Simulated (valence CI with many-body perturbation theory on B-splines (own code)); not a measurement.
Db²³⁺ in brief

Method: relativistic CI+MBPT: four valence electrons over a frozen Dirac-Fock core [Xe] 4f14 5d10, radial functions for each j: 8 s, 8 p, 9 d, 9 f, 6 g, 3 h, 2 i, with the one-electron correlation potential Σ1 (screened to all orders), the two-electron term Σ2, the three-electron term Σ3, Breit, model QED; selected single and double excitations, second order for the rest (own B-spline code, finite nucleus).

No measured levels were compared; by estimate terms of the open shell hold to a few per cent of their energy, and close levels can change places; configurations with another count of f electrons can be misplaced by thousands of cm⁻¹. Core correlation moves these levels by up to 19000 cm⁻¹, and in measured spectra 5 to 20 % of such shifts remained as error; rates that hang on mixing are uncertain with them. The start configuration was taken from a lighter ion of the sequence.

Levels are named by their leading jj configuration (3d3/2^4 stands for four electrons in 3d with j = 3/2), which in mixed levels can hold well under half, so a name can repeat and another be missing.

Rates and lifetimes use the calculated energies. Strong lines usually hold to 10 to 20 %, long lifetimes can be off by a factor of two.

Q: What is the ground level?

A: (5f5/2^2 6s^2) J=4, composition 81 % 5f2 6s2 3H + 16 % 5f2 6s2 1G, g = 0.838.

Q: What is the ionisation energy?

A: 545.29 eV.

Q: How well does LS coupling describe the low levels?

A: Among the lowest 20 levels the leading LS term, summed over configurations, holds 64 % on average. For single configurations the figures are 63 % in LS and 90 % in jj coupling. Terms mix most in the J = 2 level at 91623 cm⁻¹, where the leading one holds 32 %.

Q: Where does the other parity begin?

A: At (5f5/2^3 6s) J=4, 62884 cm⁻¹.

Q: Name the longest-lived excited levels whose lifetime is computed, and their main decay.

A: (5f5/2^2 6s^2) J=2 at 12505 cm⁻¹ lives 723 s, mostly by E2 to (5f5/2^2 6s^2) J=4; (5f5/2^2 6s^2) J=0 at 47622 cm⁻¹ lives 1.10 s, mostly by E2 to (5f5/2^2 6s^2) J=2; (5f5/2^2 5f7/2 6s) J=8 at 131000 cm⁻¹ lives 21.0 ms, mostly by M1 to (5f5/2^2 5f7/2 6s) J=7.

Time and hardware: the run behind this took 7.5 min of wall time on one thread of Arm Neoverse V1. The host was shared, so the time is rough.
